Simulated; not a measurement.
Harmonic frequencies (cm⁻¹) at PBE0-D4/def2-TZVP from the program: 68, 133, 143, 220, 266, 442, 459, 576, 628, 682, 714, 771, 831, 940, 984, 989, 1054, 1090, 1259, 1260, 1408, 1443, 1492, 1499, 2196, 2208, 2405, 2415, 3042, 3044, 3086, 3113, 3117.

Each molecule was computed in one conformer, which needn't be the lowest.

(1) Which molecule is it?
A. `C[SiH2]P`
B. `[NH2][SnH]1[S]C[S]1`
C. `CC[SiH2]P`
D. `CN1BNP1`

## Answers

(1) C.

Wall-clock times of runs on species here: PBE0-D4/def2-TZVP vibrational analysis (4 runs), 1.9 to 2.8 min each. They ran on 2 to 4 threads of AMD EPYC 7B13 or Arm Neoverse V1 (where recorded). Some shared hosts; development build.
